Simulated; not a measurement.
```yaml
crystal:
  periodic: [false, false, false]
  atoms:
    - {symbol: C, position_ang: [-0.913600, -0.180697, 0.632074]}
    - {symbol: Nb, position_ang: [0.859560, 0.073956, -0.498328]}
    - {symbol: F, position_ang: [2.084451, -1.184228, 0.092077]}
    - {symbol: S, position_ang: [0.244014, -0.356972, -2.486965]}
    - {symbol: Cl, position_ang: [1.477886, 2.255448, -0.300025]}
    - {symbol: H, position_ang: [-1.293015, -1.201928, 0.535203]}
    - {symbol: H, position_ang: [-0.679544, 0.026557, 1.683344]}
    - {symbol: H, position_ang: [-1.687651, 0.510565, 0.286919]}
basis:
  gaussian: {orbitals: def2-SVPD}
hamiltonian: {xc: {name: wB97X}}
```

```sh
$ dft run in.yaml --threads 4 --pin off --events-out ev --progress --plain --max-ram 10444MiB
```

It prints (some lines left out):

```
Functional definition: wB97X
1414 factors; their error is unknown
483 factors; integrals over basis functions are off by at most 2.6e-5 eV
mean field evaluation 1: about -28697.6308 eV, gradient 5.7e1 eV
mean field evaluation 2: about -28676.7837 eV, gradient 1.2e2 eV
mean field evaluation 4: about -28705.0428 eV, gradient 6.0e0 eV
mean field evaluation 8: about -28705.1510 eV, gradient 1.8e-1 eV
mean field evaluation 16: about -28705.2533 eV, gradient 8.3e-4 eV
mean field -28705.25334981 eV, -1054.8986034860 hartree, gradient 4.7e-5 eV, S^2 0.000000; 0 other end points of the search recorded, 0 dependent functions left out
reference -28705.25329933 eV, -1054.8986016308 hartree; 32, 32 occupied and 123, 123 virtual orbitals, 1414 factors
Total energy: -28705.25329933 eV, -1054.8986016308 hartree
```

Hardware: 4 threads of an Arm Neoverse V1 on a shared host. Wall time 6 s, peak host memory 0.49 GiB.
